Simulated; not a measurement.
Consider the formal exchange of groups at a Ga–B bond: `C[BH][Ga]([CH3])[F]` + CH₄ → `[CH3][Ga]([CH3])[F]` + `BC`.

Calculated with an electronic-structure code (gas phase, PBE0-D4/def2-TZVP geometries, no zero-point term in ΔE). CBS: MP2 limit from def2 TZ/QZ plus the TZ coupled-cluster correction, frozen cores. This one scheme is used for every species. DFT in def2-TZVPP. B3LYP here is the variant with VWN-RPA as its local correlation; programs differ in this. For Ga outer-core shells are correlated without core-valence functions, which leaves a few kJ/mol of doubt a bond. Scalar relativity is left out up to krypton. Each species was taken in one conformer, which may not be the lowest.

| level | ΔE (kJ/mol) | difference from CCSD(T)/CBS |
| --- | --- | --- |
| PBE-D4 | 7.3 | 10.1 |
| r2SCAN-D4 | 1.6 | 4.4 |
| PBE0-D4 | 2.8 | 5.6 |
| B3LYP-D4 | 2.0 | 4.8 |
| ωB97X-V | -2.5 | 0.3 |
| B2PLYP | -3.4 | -0.6 |
| PBE | 6.1 | 8.9 |
| r2SCAN | 1.1 | 3.9 |
| B3LYP | 0.1 | 2.9 |
| MP2/def2-TZVPP | -8.6 | -5.8 |
| SCS-MP2/def2-TZVPP | -7.8 | -5.0 |
| CCSD/def2-TZVPP | -4.5 | -1.7 |
| CCSD(T)/def2-TZVPP | -3.7 | -0.9 |
| HF/def2-QZVPP | -10.4 | -7.6 |
| HF/CBS(def2) | -10.4 | -7.6 |
| CCSD/CBS(def2) | -3.6 | -0.8 |
| CCSD(T)/CBS | -2.8 | 0 |

Largest T1 diagnostic among the species: 0.013.

From PBE to PBE0 (25 % exact exchange), in def2-TZVPP and without D4, ΔE moves by −4.4 kJ/mol.

CCSD(T)/CBS has its own doubt, a few kJ/mol and more with outer-core shells, so smaller differences from it don't rank the levels.

Wall-clock times of runs on species here (5 to 12 atoms): PBE-D4/def2-TZVPP single point (4 runs), 0.3 to 3.2 s each; B3LYP-D4/def2-TZVPP single point (4 runs), 0.4 to 6.5 s each; PBE0-D4/def2-TZVP relaxation (4 runs), 0.85 to 92 s each; PBE0-D4/def2-TZVP vibrational analysis (3 runs), 1.7 to 67 s each. They ran on 2 to 4 threads of Arm Neoverse V1 (where recorded). Some hosts were shared with other jobs. The program was a development build.
